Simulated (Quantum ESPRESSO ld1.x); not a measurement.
Values are calculated unless marked as measured or tabulated.
Problem. The aim is neutral plutonium in [Rn] 5f6 7s2. This ld1.x (Quantum ESPRESSO 7.5) run was made with `OMP_NUM_THREADS=1 ld1.x < ld1.in > ld1.out`. Can the result be used? Name any fault.

```
 &input
    zed=94.0,
    iswitch=1,
    rel=1,
    dft='PZ',
    config='[Rn] 5f6 7s2 7s4',
    prefix='ld1',
    max_out_wfc=37,
    file_charge='ld1.rho',
 /
```

Output (excerpt):

```
     Program LD1 v.7.5 starts

 %%%%%%%%%%%%%%%%%%%%%%%%%%%%%%%%%%%%%%%%%%%%%%%%%%%%%%%%%%%%%%%%%%%%%%%%%%%%%%
     Error in routine el_config (18):
     wrong occupancy:4
 %%%%%%%%%%%%%%%%%%%%%%%%%%%%%%%%%%%%%%%%%%%%%%%%%%%%%%%%%%%%%%%%%%%%%%%%%%%%%%

     stopping ...
```

Solution. No (refused). The line at issue: config='[Rn] 5f6 7s2 7s4'. The program stops in el_config with "wrong occupancy:4": an s shell holds at most 2 electrons. The sound input gives -29556.463 hartree.
